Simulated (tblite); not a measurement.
C₄H₅N₃Si.
SMILES with atom numbers: `[CH:1]#[C:2][c:3]1[n:4][nH:5][n:6][c:7]1[SiH3:8]` (hydrogens: H9 on C1; H10 on N5; H11, H12, H13 on Si8)

All values are computed: GFN2-xTB (tblite) harmonic vibrations without scaling, gas phase. This tight-binding method is rough: wavenumbers can miss measured ones by several per cent, in bad cases by 10 to 20. Modes of hydrogen on silicon can be 10 to 20 % off.

Harmonic wavenumbers (cm⁻¹): 39.0, 90.5, 140.4, 179.2, 194.9, 398.4, 413.1, 483.6, 539.1, 544.6, 584.4, 625.9, 630.5, 667.3, 676.9, 718.7, 767.3, 771.7, 790.4, 969.2, 1083.4, 1132.8, 1207.0, 1299.9, 1336.4, 1452.4, 1488.1, 2252.0, 2254.6, 2262.7, 2307.0, 3400.6, 3442.1.

A = 2012, B = 1887, C = 984.9 MHz; mass 123.025 u (most abundant isotopes); point group Cs, symmetry number 1.

Zero-point energy?

½Σν̃ = 17572 cm⁻¹ = 50.24 kcal/mol.

Entropy at 273.15 K, 1 bar (ideal gas, RRHO, classical rotation)?

Translation 39.93, rotation 28.58, vibration 21.13: S = 89.6 cal/(mol K).

And Cp and H(273.15 K) − H(0)?

Cp = 31.24 cal/(mol K), of which vibrations give 23.29 (their classical limit is 33 R = 65.6); H(273.15 K) − H(0) = 5.25 kcal/mol without the zero-point energy, 3.08 from vibrations.

What must be added to the electronic energy to get the Gibbs energy at 273.15 K and 1 bar?

ZPE + [H(273.15 K) − H(0)] − T·S = 50.24 + 5.25 − 24.49 = 31.00 kcal/mol.

Which modes carry the vibrational entropy at 273.15 K?

39.0 cm⁻¹: 5.14; 90.5 cm⁻¹: 3.48; 140.4 cm⁻¹: 2.63; 179.2 cm⁻¹: 2.17; 194.9 cm⁻¹: 2.02; 398.4 cm⁻¹: 0.84 cal/(mol K); the other 27 give 4.85 together.

Blend soft modes into free rotors: weight 1/[1 + (100 cm⁻¹/ν̃)⁴] for the oscillator and the rest for a rotor with moment μB/(μ + B), μ = h/(8π²ν), B = 10⁻⁴⁴ kg m². What vibrational entropy results?

19.34 cal/(mol K) in place of 21.13, which changes −T·S at 273.15 K by +0.49 kcal/mol.

How do the functions run with temperature in this model?

```tsv
T (K)	S (cal/(mol K))	Cp (cal/(mol K))	H − H(0) (kcal/mol)	G − H(0) (kcal/mol)	ln q(vib)
100	67.4	16.0	1.19	-5.55	1.45
200	81.0	24.6	3.20	-12.99	3.46
300	92.7	33.4	6.12	-21.68	5.52
500	112.9	45.8	14.15	-42.31	9.69
800	137.0	56.2	29.62	-79.95	15.52
1000	150.0	60.3	41.29	-108.68	19.02
```

q(vib) and H(0) count from the zero-point level.

Hindered rotation and anharmonicity are outside this model.
